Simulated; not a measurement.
Compare A (`[SiH3]O[CH2][SnH3]`) with its isomer B (`O[SiH2][CH2][SnH3]`).

Isolated molecules relaxed with PBE0-D4/def2-TZVP; ΔE leaves out vibrations. CCSD(T)/CBS is the MP2 limit (def2-TZVPP, def2-QZVPP) plus CCSD(T) − MP2 in def2-TZVPP, frozen cores. DFT in def2-TZVPP. B3LYP here is the variant with VWN-RPA as its local correlation; programs differ in this. def2 core potentials past Kr. For Sn outer-core shells are correlated without core-valence functions, which leaves a few kJ/mol of doubt a bond. One conformer a species, not always the lowest.

A:

```xyz
12

Si    1.5810    1.1037   -0.8212
O    -0.0412    1.0310   -0.5594
C    -0.5962    0.5055    0.6303
Sn   -1.3121   -1.5236    0.3317
H     1.7620    1.7774   -2.1266
H     2.2477    1.8703    0.2682
H     2.1813   -0.2590   -0.8555
H     0.1185    0.5238    1.4624
H    -1.4436    1.1314    0.9201
H    -1.9042   -2.1544    1.8074
H    -2.5649   -1.5080   -0.8263
H    -0.0284   -2.4982   -0.2311
```

B:

```xyz
12

O    -0.620   -1.627    1.434
Si    0.541   -1.446    0.276
C     0.043   -0.199   -1.010
Sn   -0.335    1.746   -0.178
H    -0.823   -0.861    1.974
H     1.831   -1.000    0.879
H     0.711   -2.802   -0.303
H     0.833   -0.084   -1.757
H    -0.865   -0.523   -1.526
H    -0.830    1.569    1.455
H     1.091    2.683   -0.209
H    -1.576    2.543   -1.036
```

Which is lower in electronic energy at CCSD(T)/CBS, and by how much? (An estimate is asked.)

The program gave: B, by 131.7 kJ/mol.

Give E(B) − E(A) in kJ/mol with B3LYP, B3LYP-D4, r2SCAN-D4, PBE0-D4, B2PLYP, ωB97M-V, CCSD(T)/def2-TZVPP. (Estimate.)

Computed: B3LYP -114.5, B3LYP-D4 -116.3, r2SCAN-D4 -126.9, PBE0-D4 -126.5, B2PLYP -122.0, ωB97M-V -126.9, CCSD(T)/def2-TZVPP -127.2. None reverses the order clearly.

Largest T1 diagnostic: 0.013.

In def2-TZVPP, CCSD(T) changes the Hartree–Fock value by −12.2 kJ/mol (the triples alone add −0.9 kJ/mol) and MP2 changes it by −21.1 kJ/mol. From PBE to PBE0 (25 % exact exchange), in def2-TZVPP and without D4, E(B) − E(A) moves by −5.7 kJ/mol.

Wall-clock times of runs on species here (12 atoms): PBE0-D4/def2-TZVPP single point (2 runs), 2.4 to 2.5 s each; B3LYP-D4/def2-TZVPP single point (2 runs), 3.8 to 3.9 s each; B97M-V/def2-TZVPP single point, 5.5 s; MP2/def2-QZVPP single point (2 runs), 18 to 19 s each; PBE0-D4/def2-TZVP relaxation (2 runs), 53 to 73 s each; CCSD(T)/def2-TZVPP single point (2 runs), 2.2 to 2.3 min each. They ran on 4 threads of Intel Xeon Platinum 8488C. The hosts were shared, and the program was a development build.
